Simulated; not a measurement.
Results of a calculation; reference values are marked as such.
All-electron atom: Bk+ in [Rn] 5f9 7s1 (the NIST ground configuration).

Level of theory: scalar-relativistic Kohn-Sham, HCTH/407, spin-polarised, spherical densities, finite nucleus; open shells are filled with parallel spins first (spin-orbit coupling, left out, can overturn this in heavy ions); Fermi nuclear charge, rms radius 5.82 fm (estimated from 0.836 A^(1/3) + 0.57 fm) (a radial shooting solver on a logarithmic mesh with Libxc functionals).

Energy parts (hartree):
part                       energy
total                 -32064.0752
kinetic                38550.0086
electron-nucleus      -81917.4545
Hartree                11839.8606
exchange-correlation    -536.4900

Orbitals (lengths in bohr, moments of r in powers of bohr; r(90%) holds 90 % of the orbital's charge):
orbital  occ.  eigenvalue (hartree)       <r^4>  r(90%)
1s up       1             -4852.001   1.473e-07  0.0235
1s down     1             -4852.001   1.473e-07  0.0235
2s up       1             -926.9493  0.00001961  0.0828
2s down     1             -926.9478  0.00001960  0.0828
2p up       3             -755.7406  0.00001885  0.0819
2p down     3             -755.7392  0.00001885  0.0819
3s up       1             -238.3055   0.0006890   0.201
3s down     1             -238.2810   0.0006889   0.201
3p up       3             -191.3409   0.0008558   0.212
3p down     3             -191.3151   0.0008557   0.212
3d up       5             -153.7727   0.0006649   0.200
3d down     5             -153.7520   0.0006648   0.200
4s up       1             -62.76508     0.01352   0.420
4s down     1             -62.74858     0.01352   0.420
4p up       3             -47.43713     0.01927   0.459
4p down     3             -47.42284     0.01926   0.459
4d up       5             -33.13488     0.02378   0.486
4d down     5             -33.11895     0.02375   0.486
4f up       7             -18.38613     0.02508   0.494
4f down     7             -18.36190     0.02500   0.493
5s up       1             -14.45641      0.2280   0.847
5s down     1             -14.37842      0.2261   0.845
5p up       3              -9.59745      0.3822   0.965
5p down     3              -9.49634      0.3784   0.963
5d up       5              -4.78966      0.7503    1.15
5d down     5              -4.66735      0.7451    1.14
5f up       7              -0.44390       7.425    1.94
5f down     2              -0.32400       13.47    2.13
6s up       1              -2.30199       5.494    1.88
6s down     1              -2.18323       5.738    1.90
6p up       3              -1.15982       14.76    2.41
6p down     3              -1.07425       16.82    2.47
7s up       1              -0.34951       304.0    5.13

The highest occupied level is 5f down at -8.816 eV. Spin moment in Bohr magnetons: 6.

Empty levels of this run are not shown, since the potential may be unsettled where no density lies.

Timing: the run behind this took 0.7 s of wall time on one thread (processor not recorded).
